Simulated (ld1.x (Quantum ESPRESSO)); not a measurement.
Po TM: all-electron and pseudo phase curves

```json
{
  "Element": "polonium (Po)",
  "Generator": "ld1.x (Quantum ESPRESSO) 7.5",
  "Type": "norm-conserving Troullier–Martins (Kleinman–Bylander form)",
  "Functional": "LDA (PZ)",
  "Relativity": "scalar-relativistic",
  "Frozen core": "[Xe] 4f14 5d10",
  "Valence charge": "6",
  "Reference configuration": "6s2 6p4",
  "Partial waves": "6s (bound): rc 0.95 bohr; 6p (bound): rc 2.50 bohr",
  "Local potential": "the p channel",
  "Core correction": "none"
}
```

The phase is arctan(r·u′/u) with u = r·R(r), unwrapped; energies in Ry, scanned from -3 to 5 Ry. A pole is an energy at which the radial function vanishes at the test radius. The pseudo phase is shifted by a multiple of π to meet the all-electron one at the reference energy, and phase errors are pseudo minus all-electron; the curves can meet again beyond the range given. Levels narrower than the energy grid can be missing from the lists of poles.

| channel | radius (bohr) | reference energy (Ry) | poles, all-electron | poles, pseudo | unbroken range about the reference energy with phases within 0.05 rad | phase error 1 Ry above the reference energy (rad) |
| --- | --- | --- | --- | --- | --- | --- |
| s | 2.69 | -1.26 | -0.42 | 0.61 | not even at the reference energy | +0.235 |
| p | 2.69 | -0.43 | 1.28 | 1.22 | below 2.9 | -0.005 |

An occupied level of the Bessel-basis test differs from the generator's by 0.10 Ry, so cutoffs and ghosts were not judged. The potential misses its own reference levels by up to 5.9 eV, so it is not fit for use. The 6s radius (0.95 bohr) lies inside the outermost node of the all-electron wave (0.96 bohr), which a nodeless pseudo-wave cannot match soundly.

Phases in the p channel:

```
E (Ry)  all-electron  pseudo
 -3.00         1.309   1.307
 -2.52         1.270   1.268
 -2.04         1.210   1.207
 -1.56         1.099   1.096
 -1.08         0.832   0.829
 -0.60        -0.054  -0.055
 -0.12        -1.061  -1.063
  0.36        -1.373  -1.377
  0.84        -1.502  -1.508
  1.32        -1.576  -1.585
  1.80        -1.630  -1.645
  2.28        -1.678  -1.702
  2.76        -1.728  -1.770
  3.24        -1.789  -1.874
  3.72        -1.878  -2.095
  4.20        -2.040  -2.829
  4.68        -2.435  -4.013
```

The calculation behind this took 1.7 s (wall time) on one thread (processor not recorded).
